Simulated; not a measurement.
`[AlH2][CH]1N[SiH2]1` + `N[SiH2][GeH3]` → `[AlH2][NH][SiH2][GeH3]` + `C1N[SiH2]1` at 400 K and 1 bar (ligand exchange at the Al–C bond).

Computed with an electronic-structure code on PBE0-D4/def2-TZVP structures; ΔE is electronic, products minus reactants. CBS: MP2 limit from def2 TZ/QZ plus the TZ coupled-cluster correction, frozen cores. For Ge outer-core shells are correlated without core-valence functions, which leaves a few kJ/mol of doubt a bond. Scalar relativity is left out up to krypton. Each species was taken in one conformer, which may not be the lowest.

```csv
species,CCSD(T)/CBS energy (Eh),H − E (kJ/mol),S (J/(mol·K))
`[AlH2][CH]1N[SiH2]1`,-627.40035,193.3,361.4
`N[SiH2][GeH3]`,-2424.12162,205.9,373.9
`[AlH2][NH][SiH2][GeH3]`,-2666.76326,225.2,433.9
`C1N[SiH2]1`,-384.79623,175.1,290.7
```

H − E and S are ideal-gas, rigid-rotor, harmonic terms from PBE0-D4/def2-TZVP, for one conformer and one mirror image of each species. 1 Eh = 2625.50 kJ/mol, R = 8.31446 J/(mol·K).

Q: By hand: ΔE, ΔH, ΔS and ΔG.

A: ΔE = (-2666.76326) + (-384.79623) − (-627.40035) − (-2424.12162) = -0.03752 Eh = -98.5 kJ/mol. Δ(H − E) = 225.2 + 175.1 − 193.3 − 205.9 = 1.1, so ΔH = -97.4 kJ/mol. ΔS = 433.9 + 290.7 − 361.4 − 373.9 = -10.7 J/(mol·K). ΔG = -97.4 − 400 × (-10.7)/1000 = -93.1 kJ/mol.

Q: By hand: the equilibrium constant, and the temperature at which ΔG would vanish if ΔH and ΔS stayed fixed.

A: log₁₀ K = −ΔG/(RT ln 10) = 12.2. ΔG = 0 at ΔH/ΔS = 9103 K, far beyond where these terms or the molecules hold.

The number of gas molecules stays the same, so ΔS is small and ΔH decides. A doubt of 5 kJ/mol in ΔE shifts log₁₀ K by 0.7 here. Other conformers and mirror images would add mixing entropy, several J/(mol·K) or more a flexible species. Modes under 60 cm⁻¹, often nearly free rotors, make the harmonic entropy too high. These are equilibria of isolated gas molecules and say nothing of rates. Largest T1 diagnostic: 0.013 (customary marks: 0.02 for closed shells, 0.045 for open ones).

Wall-clock times of runs on species here (8 to 12 atoms): PBE0-D4/def2-TZVP relaxation (4 runs), 21 to 48 s each; PBE0-D4/def2-TZVP vibrational analysis (4 runs), 72 s to 3.2 min each. They ran on 2 to 4 threads of various Arm Neoverse and Intel Xeon processors (where recorded). Some hosts were shared, so the times are rough. The program was a development build.
